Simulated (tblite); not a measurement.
A geometry optimisation, step by step.

Species: C7H6F (doublet state).
SMILES with atom numbers: `[F:1][CH2:2][c:3]1[cH:4][cH:5][c:6][cH:7][cH:8]1` (hydrogens: H9, H10 on C2; H11 on C4; H12 on C5; H13 on C7; H14 on C8)
Bond orders are those of one Lewis drawing.

Computed with GFN2-xTB (tblite), gas phase: L-BFGS steps from a force-field or distance-geometry start until the largest atomic force falls under 0.01 eV/Å. 11 of its 14 geometries are shown.

Step 0: E = -616.5719 eV, largest atomic force 1.977 eV/Å
```
atom  x, y, z in Å  |  force x, y, z in eV/Å
F1     -2.731    0.333    0.599   -0.163   0.323   0.119
C2     -1.922   -0.533   -0.060    0.774  -0.633   0.361
C3     -0.458   -0.140   -0.014    0.251   0.586   0.100
C4     -0.059    1.041    0.627    0.013  -0.493  -0.091
C5      1.288    1.394    0.668    0.909  -0.319  -0.474
C6      2.234    0.593    0.032   -1.944  -0.336   0.125
C7      1.846   -0.568   -0.621    0.555   0.718   0.442
C8      0.504   -0.933   -0.640   -0.333  -0.116  -0.038
H9     -2.259   -0.598   -1.086   -0.230   0.029  -0.424
H10    -2.048   -1.516    0.429   -0.033   0.135  -0.111
H11    -0.795    1.668    1.128    0.192  -0.153  -0.163
H12     1.600    2.300    1.169   -0.089  -0.030   0.016
H13     2.588   -1.190   -1.093   -0.003  -0.106  -0.111
H14     0.211   -1.852   -1.161    0.100   0.393   0.249
```

Step 1: E = -616.6361 eV, largest atomic force 0.550 eV/Å
```
atom  x, y, z in Å  |  force x, y, z in eV/Å
F1     -2.733    0.337    0.601    0.093   0.019  -0.043
C2     -1.911   -0.542   -0.055    0.231  -0.010  -0.031
C3     -0.455   -0.132   -0.012    0.101  -0.008  -0.115
C4     -0.059    1.034    0.626    0.342   0.094   0.157
C5      1.301    1.390    0.661   -0.339   0.273   0.103
C6      2.206    0.588    0.034   -0.473  -0.096   0.042
C7      1.854   -0.558   -0.615   -0.339  -0.412  -0.133
C8      0.499   -0.935   -0.641    0.317   0.255   0.086
H9     -2.262   -0.598   -1.092   -0.044   0.023  -0.012
H10    -2.049   -1.514    0.428   -0.015  -0.086   0.029
H11    -0.792    1.666    1.125    0.207  -0.163  -0.159
H12     1.599    2.300    1.169   -0.050  -0.116  -0.048
H13     2.588   -1.191   -1.095   -0.051   0.045  -0.006
H14     0.212   -1.846   -1.157    0.019   0.183   0.129
```

Step 3: E = -616.6569 eV, largest atomic force 0.164 eV/Å
```
atom  x, y, z in Å  |  force x, y, z in eV/Å
F1     -2.728    0.338    0.599    0.152  -0.026  -0.055
C2     -1.901   -0.543   -0.056    0.021   0.013  -0.030
C3     -0.448   -0.128   -0.015   -0.017  -0.034  -0.024
C4     -0.052    1.033    0.631   -0.056  -0.001   0.044
C5      1.293    1.398    0.663   -0.027  -0.041  -0.048
C6      2.183    0.582    0.035   -0.035   0.008   0.021
C7      1.847   -0.568   -0.617   -0.015  -0.032   0.013
C8      0.504   -0.929   -0.639   -0.081  -0.006  -0.008
H9     -2.264   -0.597   -1.092    0.035   0.008   0.050
H10    -2.049   -1.517    0.429    0.049   0.006  -0.015
H11    -0.784    1.659    1.119   -0.016   0.000  -0.002
H12     1.597    2.297    1.168    0.029   0.113   0.062
H13     2.586   -1.190   -1.096    0.022  -0.029  -0.040
H14     0.213   -1.837   -1.151   -0.060   0.022   0.032
```

Step 4: E = -616.6579 eV, largest atomic force 0.117 eV/Å
```
atom  x, y, z in Å  |  force x, y, z in eV/Å
F1     -2.725    0.338    0.598    0.114   0.007  -0.027
C2     -1.900   -0.543   -0.056    0.027  -0.023  -0.014
C3     -0.448   -0.128   -0.015   -0.029   0.012   0.012
C4     -0.052    1.033    0.632   -0.058  -0.041   0.002
C5      1.292    1.399    0.662   -0.009   0.038   0.013
C6      2.180    0.581    0.035    0.017  -0.033  -0.014
C7      1.847   -0.570   -0.617    0.004   0.004   0.023
C8      0.503   -0.929   -0.639   -0.040  -0.019  -0.017
H9     -2.263   -0.597   -1.091    0.029   0.003   0.016
H10    -2.048   -1.517    0.428    0.052   0.012  -0.021
H11    -0.783    1.659    1.119   -0.050   0.024   0.021
H12     1.597    2.299    1.169    0.008   0.050   0.024
H13     2.587   -1.191   -1.096    0.009  -0.023  -0.030
H14     0.213   -1.836   -1.150   -0.073  -0.012   0.011
```

Step 5: E = -616.6589 eV, largest atomic force 0.091 eV/Å
```
atom  x, y, z in Å  |  force x, y, z in eV/Å
F1     -2.720    0.338    0.596    0.049   0.050   0.015
C2     -1.899   -0.543   -0.057    0.028  -0.039   0.000
C3     -0.448   -0.128   -0.015    0.001   0.000   0.009
C4     -0.053    1.032    0.633   -0.014   0.007   0.002
C5      1.291    1.400    0.662    0.026   0.019   0.017
C6      2.178    0.580    0.035    0.012   0.021   0.016
C7      1.846   -0.571   -0.617    0.017  -0.006   0.000
C8      0.502   -0.929   -0.640   -0.002  -0.014  -0.010
H9     -2.262   -0.596   -1.090    0.019  -0.007  -0.034
H10    -2.046   -1.517    0.428    0.048  -0.004  -0.015
H11    -0.784    1.659    1.118   -0.065   0.026   0.030
H12     1.598    2.301    1.171   -0.016  -0.009  -0.013
H13     2.587   -1.191   -1.098   -0.022  -0.002  -0.006
H14     0.210   -1.835   -1.149   -0.080  -0.042  -0.012
```

Step 6: E = -616.6595 eV, largest atomic force 0.080 eV/Å
```
atom  x, y, z in Å  |  force x, y, z in eV/Å
F1     -2.716    0.338    0.596    0.016   0.054   0.029
C2     -1.897   -0.544   -0.058    0.018  -0.017   0.001
C3     -0.449   -0.128   -0.015    0.027   0.017   0.018
C4     -0.054    1.032    0.634    0.010   0.027   0.000
C5      1.290    1.401    0.662    0.005   0.014   0.026
C6      2.177    0.580    0.035    0.006  -0.004   0.000
C7      1.846   -0.572   -0.616   -0.002   0.023   0.010
C8      0.501   -0.929   -0.640    0.040  -0.020  -0.012
H9     -2.261   -0.596   -1.090    0.014  -0.013  -0.049
H10    -2.044   -1.517    0.427    0.038  -0.023  -0.004
H11    -0.786    1.659    1.119   -0.050   0.011   0.021
H12     1.598    2.303    1.171   -0.025  -0.034  -0.029
H13     2.587   -1.192   -1.099   -0.026   0.002   0.001
H14     0.207   -1.835   -1.148   -0.070  -0.036  -0.012
```

Step 8: E = -616.6606 eV, largest atomic force 0.036 eV/Å
```
atom  x, y, z in Å  |  force x, y, z in eV/Å
F1     -2.707    0.342    0.596   -0.017   0.008   0.016
C2     -1.894   -0.546   -0.059    0.002   0.029   0.002
C3     -0.447   -0.127   -0.015    0.029   0.010   0.006
C4     -0.056    1.033    0.635    0.014   0.025  -0.007
C5      1.289    1.402    0.663   -0.014  -0.022   0.010
C6      2.175    0.580    0.036   -0.006  -0.008  -0.002
C7      1.845   -0.573   -0.616   -0.012   0.018  -0.004
C8      0.500   -0.930   -0.641    0.023  -0.010   0.007
H9     -2.258   -0.597   -1.092    0.016  -0.011  -0.018
H10    -2.038   -1.519    0.426    0.014  -0.012   0.002
H11    -0.790    1.660    1.120    0.001  -0.023  -0.006
H12     1.597    2.304    1.171   -0.016  -0.024  -0.022
H13     2.585   -1.193   -1.100   -0.015   0.010   0.011
H14     0.198   -1.837   -1.147   -0.019   0.010   0.004
```

Step 9: E = -616.6607 eV, largest atomic force 0.022 eV/Å
```
atom  x, y, z in Å  |  force x, y, z in eV/Å
F1     -2.706    0.343    0.596   -0.011  -0.008   0.005
C2     -1.893   -0.545   -0.059    0.002   0.020   0.002
C3     -0.446   -0.127   -0.015    0.008   0.002  -0.001
C4     -0.056    1.034    0.636    0.000   0.004  -0.010
C5      1.289    1.402    0.664   -0.004  -0.018   0.004
C6      2.175    0.580    0.036   -0.001  -0.002   0.001
C7      1.845   -0.573   -0.616   -0.005   0.003  -0.010
C8      0.500   -0.931   -0.641   -0.004   0.001   0.014
H9     -2.258   -0.597   -1.093    0.019  -0.005   0.002
H10    -2.037   -1.519    0.426    0.011   0.008  -0.004
H11    -0.791    1.660    1.121    0.005  -0.020  -0.007
H12     1.596    2.304    1.171   -0.007  -0.008  -0.011
H13     2.584   -1.193   -1.100   -0.005   0.007   0.007
H14     0.196   -1.837   -1.147   -0.008   0.016   0.008
```

Step 10: E = -616.6608 eV, largest atomic force 0.020 eV/Å
```
atom  x, y, z in Å  |  force x, y, z in eV/Å
F1     -2.706    0.343    0.596   -0.006  -0.011  -0.001
C2     -1.893   -0.545   -0.059    0.003   0.008   0.002
C3     -0.446   -0.127   -0.015   -0.010   0.001  -0.001
C4     -0.056    1.034    0.635   -0.002  -0.006  -0.008
C5      1.289    1.401    0.664    0.000  -0.011   0.001
C6      2.175    0.580    0.037    0.003  -0.004  -0.001
C7      1.845   -0.573   -0.616   -0.006   0.002  -0.005
C8      0.501   -0.931   -0.641   -0.007   0.002   0.010
H9     -2.257   -0.598   -1.093    0.018   0.000   0.009
H10    -2.037   -1.519    0.426    0.011   0.016  -0.006
H11    -0.791    1.659    1.121    0.002  -0.013  -0.005
H12     1.596    2.304    1.170   -0.002   0.002  -0.003
H13     2.584   -1.192   -1.100    0.003   0.001   0.001
H14     0.196   -1.837   -1.147   -0.005   0.014   0.008
```

Step 12: E = -616.6609 eV, largest atomic force 0.011 eV/Å
```
atom  x, y, z in Å  |  force x, y, z in eV/Å
F1     -2.707    0.343    0.597   -0.006  -0.007  -0.004
C2     -1.893   -0.544   -0.059    0.000  -0.005   0.001
C3     -0.446   -0.127   -0.015   -0.011   0.002   0.000
C4     -0.056    1.034    0.635    0.000  -0.006   0.002
C5      1.289    1.401    0.664    0.005   0.004  -0.003
C6      2.175    0.579    0.037    0.003  -0.002  -0.001
C7      1.844   -0.572   -0.616    0.001  -0.005   0.002
C8      0.500   -0.931   -0.640   -0.006   0.003  -0.001
H9     -2.255   -0.598   -1.093    0.008   0.005   0.002
H10    -2.035   -1.518    0.425    0.006   0.006   0.000
H11    -0.792    1.658    1.120   -0.004   0.001   0.001
H12     1.595    2.303    1.169    0.002   0.006   0.003
H13     2.584   -1.192   -1.099    0.004  -0.004  -0.005
H14     0.195   -1.836   -1.146   -0.003   0.001   0.002
```

Step 13: E = -616.6609 eV, largest atomic force 0.009 eV/Å
```
atom  x, y, z in Å  |  force x, y, z in eV/Å
F1     -2.707    0.342    0.596   -0.008  -0.004  -0.002
C2     -1.892   -0.544   -0.059   -0.001  -0.003   0.000
C3     -0.446   -0.127   -0.015   -0.001   0.002   0.001
C4     -0.056    1.034    0.635    0.002   0.000   0.005
C5      1.289    1.401    0.664    0.004   0.005  -0.003
C6      2.175    0.579    0.037    0.001  -0.001   0.000
C7      1.844   -0.573   -0.617    0.001  -0.004   0.002
C8      0.500   -0.931   -0.640   -0.002   0.003  -0.003
H9     -2.255   -0.598   -1.093    0.004   0.004  -0.003
H10    -2.035   -1.518    0.425    0.004  -0.001   0.003
H11    -0.792    1.658    1.120   -0.003   0.002   0.001
H12     1.595    2.303    1.169    0.001   0.003   0.002
H13     2.584   -1.192   -1.100    0.001  -0.003  -0.004
H14     0.194   -1.836   -1.146   -0.003  -0.002   0.001
```

**Question.** Summarise the path.

**Answer.** The energy falls by 8.59 kJ/mol from step 0 to step 13; nine tenths of that is first reached at step 3. It falls at every step. The largest force goes from 1.977 to 0.009 eV/Å. Among the bonds C5–C6 changes most, from 1.393 to 1.362 Å; the atoms move by 0.023 Å rms after alignment.

The cost below is that of the whole relaxation. The run took under 0.1 s of wall time on one thread, Arm Neoverse V1 (aarch64), no GPU (shared host).
